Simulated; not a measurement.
Reaction R1 → P1 + P2, each structure at its B3LYP-D3(BJ)/def2-SVP stationary point, reached from a drawn start (curvature not checked).
R1, C6H12Pt (SMILES C=C.C=C.C=C.[Pt]) (charge 0, multiplicity 1):
```xyz
19

Pt     0.00005     0.00000     0.00001
C      2.10125    -0.69883     0.00173
C      2.10092     0.69980     0.00087
H      2.29136    -1.25067     0.92642
H      2.29251    -1.25183    -0.92203
H      2.29189     1.25173    -0.92358
H      2.29077     1.25289     0.92487
C     -0.44534     2.16911    -0.00145
C     -1.65644     1.46952    -0.00202
H     -0.06300     2.61094     0.92283
H     -0.06154     2.60992    -0.92562
H     -2.22938     1.35765    -0.92665
H     -2.23090     1.35870     0.92179
C     -1.65583    -1.47022     0.00046
C     -0.44445    -2.16931     0.00040
H     -2.22940    -1.35894     0.92478
H     -2.22975    -1.35927    -0.92366
H     -0.06133    -2.61056    -0.92386
H     -0.06109    -2.61044     0.92460
```
P1, C4H8Pt (SMILES C=C.C=C.[Pt]) (charge 0, multiplicity 1):
```json
[
 {"atom": "Pt", "x (Å)": "0.0000", "y (Å)": "0.0009", "z (Å)": "-0.0001"},
 {"atom": "C", "x (Å)": "2.0038", "y (Å)": "-0.4826", "z (Å)": "0.6362"},
 {"atom": "C", "x (Å)": "2.0694", "y (Å)": "0.4942", "z (Å)": "-0.3608"},
 {"atom": "H", "x (Å)": "2.1005", "y (Å)": "-0.2129", "z (Å)": "1.6931"},
 {"atom": "H", "x (Å)": "2.1911", "y (Å)": "-1.5360", "z (Å)": "0.4028"},
 {"atom": "H", "x (Å)": "2.3093", "y (Å)": "0.2254", "z (Å)": "-1.3948"},
 {"atom": "H", "x (Å)": "2.2189", "y (Å)": "1.5483", "z (Å)": "-0.1044"},
 {"atom": "C", "x (Å)": "-2.0713", "y (Å)": "0.4932", "z (Å)": "0.3500"},
 {"atom": "C", "x (Å)": "-2.0019", "y (Å)": "-0.5048", "z (Å)": "-0.6255"},
 {"atom": "H", "x (Å)": "-2.3101", "y (Å)": "0.2460", "z (Å)": "1.3897"},
 {"atom": "H", "x (Å)": "-2.2251", "y (Å)": "1.5408", "z (Å)": "0.0707"},
 {"atom": "H", "x (Å)": "-2.0999", "y (Å)": "-0.2588", "z (Å)": "-1.6880"},
 {"atom": "H", "x (Å)": "-2.1847", "y (Å)": "-1.5536", "z (Å)": "-0.3690"}
]
```
P2, C2H4 (SMILES C=C) (charge 0, multiplicity 1):
| atom | x (Å) | y (Å) | z (Å) |
|---|---|---|---|
| C | -0.6652 | -0.0395 | -0.0047 |
| C | 0.6652 | 0.0395 | 0.0047 |
| H | -1.2953 | 0.8443 | 0.1368 |
| H | -1.1843 | -0.9915 | -0.1543 |
| H | 1.2953 | -0.8443 | -0.1368 |
| H | 1.1843 | 0.9915 | 0.1543 |

P less R. No zero-point or thermal terms; singlets are restricted closed shells; no spin–orbit coupling. One arrangement of each flexible species, with no search for the lowest. No counterpoise correction. The spin states of the d-block species are the ones drawn and need not be the lowest.

Correlated levels freeze the cores. CBS(a, b) extrapolates the correlation energy as X⁻³ and adds the Hartree–Fock energy of set b.

Programs: an electronic-structure code with Gaussian orbitals. No computed number here is a measurement. Elements past Kr take the def2 small-core potentials, without spin–orbit coupling.

Give the reaction energy at the level MP2/CBS(def2-TZVPPD, def2-QZVPPD).

134 kJ/mol

Predict the reaction energy from MP2/def2-QZVPPD.

133 kJ/mol

Estimate the reaction energy that SCS-MP2/def2-QZVPPD returns for this input.

97 kJ/mol
